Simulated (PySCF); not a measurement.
**Two-dimensional NMR puzzle**

Compound of formula C₆H₈O₂Si. Correlations simulated from computed shifts and the bond graph:

HSQC (one-bond C–H):
```csv
δH,δC
6.61,140.9
6.53,143.1
6.00,143.1
3.32,30.3
1.63,78.7
```

COSY cross peaks (H two or three bonds apart, from the bond graph; peaks can be absent where the dihedral angle is near 90°):
```csv
δH,δH
6.61,6.53
6.61,6.00
6.61,5.15
6.53,6.00
```

HMBC (two and three bonds, from the bond graph):
```csv
δH,δC
6.61,143.1
6.53,140.9
6.00,140.9
5.15,"174.1, 143.1, 140.9"
3.32,"174.1, 81.9, 78.7"
1.63,"81.9, 30.3"
```

Carbons without hydrogens: δ 174.1, 81.9.

[PySCF 2.14: shieldings: GIAO PBE0/pcSseg-1; GFN2-xTB geometry; no relativistic terms; one conformer; in vacuum; rapidly exchanging positions averaged]

Shifts are taken against calculated references (same method and geometry level): TMS for 1H, 13C.

Exchangeable hydrogens are left out of these lists.

Task: Assemble the structure.

Result: `C#CCC(=O)O[SiH2]C=C`.

Atoms are numbered as in `[CH:1]#[C:2][CH2:3][C:4](=[O:5])[O:6][SiH2:7][CH:8]=[CH2:9]`. Hydrogens are named by the atom that carries them. Ha(C9) is cis to Si7; Hb(C9) is trans to Si7.

1. δC 174.1 is C4, a carbonyl carbon.
2. δC 143.1 is C9, a terminal =CH2 carbon (δH 6.00, 6.53).
3. δC 140.9 is C8, an alkene CH (δH 6.61).
4. δC 81.9 is C2, an alkyne carbon.
5. δC 78.7 is C1, a terminal alkyne carbon (δH 1.63).
6. δC 30.3 is C3, an sp3 CH2 α to a carbonyl (δH 3.32).
7. HMBC from δH 5.15 reaches the proton-free carbon C4.
8. HMBC from δH 3.32 reaches the proton-free carbons C4, C2.
9. HMBC from δH 1.63 reaches the proton-free carbon C2.
10. COSY links 6.61–6.53, 6.61–6.00, 6.61–5.15, 6.53–6.00.

This is the structure that produced the data.

Shifts are as computed. Against solution values, carbons near 30 ppm lie about +3 ppm off and those near 130 ppm about +5 ppm. Of 1211 compounds with measured shifts, 218 miss one by over three times the rms of a fit or turn the order of signals round; such compounds aren't used in these exercises.

The PBE0/pcSseg-1 NMR shielding run behind this (17 atoms in its input) needed 84 s of wall time on one thread (processor not recorded).
